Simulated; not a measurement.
Two members of one family (Series CuX(C2H4)), computed with an electronic-structure code in the gas phase. Binding counts from free atoms in the multiplicity of their measured ground term, without zero-point energy. Names give formal oxidation states. The structures are stationary points that may keep the symmetry of their start.

First: Cu(C2H4)(OH) (singlet, charge 0, PBE0-D4/def2-SVP geometry).

```tsv
atom	x (Å)	y (Å)	z (Å)
Cu1	-0.189	-0.329	-0.791
C2	0.616	-0.186	1.051
C3	0.092	1.030	0.670
H4	0.052	-0.872	1.692
H5	1.682	-0.406	0.931
H6	0.726	1.810	0.237
H7	-0.905	1.346	0.998
O8	-0.598	-1.003	-2.380
H9	-1.477	-1.392	-2.408
```

```tsv
level	HOMO (eV)	LUMO (eV)	gap (eV)	binding per atom (eV)
LDA (SPW92)/def2-TZVP	-5.79	-2.68	3.11	4.36
PBE-D4/def2-SVP	-5.00	-2.13	2.87	3.92
PBE0-D4/def2-SVP	-6.24	-1.31	4.93	3.77
PBE0-D4/def2-TZVP	-6.75	-1.54	5.20	3.73
HSE06-D4/def2-TZVP	-6.34	-1.92	4.42	3.74
```

Metal–donor distances: 2 × C 2.02 Å, 1 × O 1.77 Å.

Second: Cu(C2H4)(NH2) (singlet, charge 0, PBE0-D4/def2-SVP geometry).

```xyz
10

Cu   -0.106   -0.098    0.510
C    -0.417    0.280   -1.438
C     0.939    0.222   -1.174
H    -0.953   -0.584   -1.848
H    -0.943    1.239   -1.497
H     1.525    1.133   -1.016
H     1.516   -0.689   -1.368
N    -0.448   -0.428    2.229
H    -0.556    0.271    2.956
H    -0.559   -1.346    2.645
```

Task: Estimate the same table for the second.

Result: 
```tsv
level	HOMO (eV)	LUMO (eV)	gap (eV)	binding per atom (eV)
LDA (SPW92)/def2-TZVP	-4.83	-2.24	2.59	4.22
PBE-D4/def2-SVP	-4.16	-1.70	2.46	3.80
PBE0-D4/def2-SVP	-5.16	-0.92	4.24	3.67
PBE0-D4/def2-TZVP	-5.57	-1.17	4.40	3.63
HSE06-D4/def2-TZVP	-5.18	-1.54	3.64	3.64
```

Metal–donor distances: 2 × C 2.01 Å, 1 × N 1.78 Å.

Timing: 16 timed runs behind this (inputs of 9 to 10 atoms) needed 0.95 to 18 s of wall time each (median 3.5 s), on 4 threads of Arm Neoverse N1 or Arm Neoverse V2. Of these: PBE-D4/def2-SVP single point (2 runs), 1 to 1.6 s each; PBE0-D4/def2-SVP single point (2 runs), 1.2 to 2 s each; PBE0-D4/def2-TZVP single point (6 runs), 3.4 to 18 s each; PBE0-D4/def2-SVP relaxation (2 runs), 14 to 16 s each. The times give a sense of scale, and aren't a controlled comparison. The hosts were shared, so the times are rough. The program was a development build.
